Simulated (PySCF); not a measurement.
## HAt at RHF-CCSD

Computed with RHF-CCSD; basis H cc-pVTZ, At cc-pVTZ-PP with ECP60; scalar-relativistic core potentials; PySCF 2.14.

For HAt, the state is ¹Σ⁺ (singlet), closed shell, the bond length is 1.695 Å and the harmonic wavenumber is 2195 cm⁻¹. The force constant is 2.85 mdyn/Å. The rotational constant Be is 5.849 cm⁻¹ and the anharmonicity ωexe is 33.8 cm⁻¹. The vibration–rotation constant αe is 0.135 cm⁻¹ and the well depth De to H + At is 3.07 eV. The dissociation energy D0 is 2.93 eV.

Correlated steps freeze 4 core orbitals. Spin–orbit coupling is left out, which matters for elements this heavy, above all for dissociation energies. Where the molecule has an RHF reference, its open-shell atoms are computed with UHF.
